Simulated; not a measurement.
A geometry optimisation was started from the structure below. [C2H5O]+ (intended: SMILES CC=[OH+]), bond C1-H5 stretched by 1.4 A.

```xyz
8

C      0.6683    -0.2871     0.1437
C     -0.5819     0.4174     0.1998
O     -1.7133    -0.0299    -0.0808
H      1.1723    -0.2199     1.1170
H      2.2471     0.9464    -1.3484
H      0.5868    -1.3274    -0.1691
H     -0.5888     1.4666     0.5141
H     -1.7904    -0.9661    -0.3763
```
Charge +1, spin multiplicity 1.

The numbers are results of PBE/def2-TZVP, restricted, not measurements.

After 14 energy evaluations the energy has fallen by 432.6 kJ/mol and the intended bonds are there. Against the start: Newly counted as bonds: C1–H5 (2.50 → 1.11 Å). The end point (Cs): minimum.

Final geometry:
```xyz
8

C      0.7891    -0.1812    -0.0101
C     -0.4823     0.4946     0.1317
O     -1.6302    -0.0019    -0.1011
H      1.3242    -0.1095     0.9592
H      1.4227     0.4243    -0.6908
H      0.7275    -1.2220    -0.3509
H     -0.5408     1.5397     0.4684
H     -1.6101    -0.9439    -0.4065
```

Bonds are judged by distance (1.2 times the sum of covalent radii, 1.32 for bridging hydrogen, 1.5 where pieces are held stiffly; atoms across a flat four-ring of two O, N, S or halogen bridges, and doubly bridged s-block atoms, are not joined).
